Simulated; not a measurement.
Input (PBE-QIDH/def2-TZVPD):

Input:
```yaml
crystal:
  periodic: [false, false, false]
  atoms:
    - {symbol: C, position_ang: [-0.57153523, 0.14375636, 0.12078110]}
    - {symbol: N, position_ang: [0.73489764, -0.28738991, -0.23340796]}
    - {symbol: H, position_ang: [-0.87698954, 0.12027364, 1.22000294]}
    - {symbol: H, position_ang: [-1.32437512, -0.51032725, -0.36254457]}
    - {symbol: H, position_ang: [-0.90475479, 1.19114357, -0.18595523]}
    - {symbol: H, position_ang: [1.39104735, 0.34810127, 0.23766597]}
basis:
  gaussian:
    orbitals: def2-TZVPD
hamiltonian:
  xc: {name: PBE-QIDH}
total_charge: -1
magnetization: {spin_polarized: false}
correlation: {electrons: outside_noble_gas}
```

End of the output:

```
integrals: 0.06 GiB planned
781 factors; integrals over basis functions are off by at most 8.6e-4 eV
mean field: 0.32 GiB planned
mean field evaluation 1: about -2582.6856 eV, gradient 1.9e1 eV
mean field evaluation 2: about -2582.6849 eV, gradient 1.9e1 eV
mean field evaluation 4: about -2583.5637 eV, gradient 2.7e0 eV
mean field evaluation 8: about -2583.5830 eV, gradient 4.9e-2 eV
mean field evaluation 16: about -2583.5830 eV, gradient 5.8e-6 eV
mean field -2583.58304271 eV, -94.9449256040 hartree, gradient 5.8e-6 eV, S^2 0.000000; 0 other end points of the search recorded, 0 dependent functions left out
2 core orbitals not correlated
reference -2583.58305376 eV, -94.9449260102 hartree; 7, 7 occupied and 101, 101 virtual orbitals, 781 factors
second order -12.66560155 eV of doubles, -0.00000000 eV of singles
Total energy: -2587.80492094 eV, -95.1000767675 hartree
```
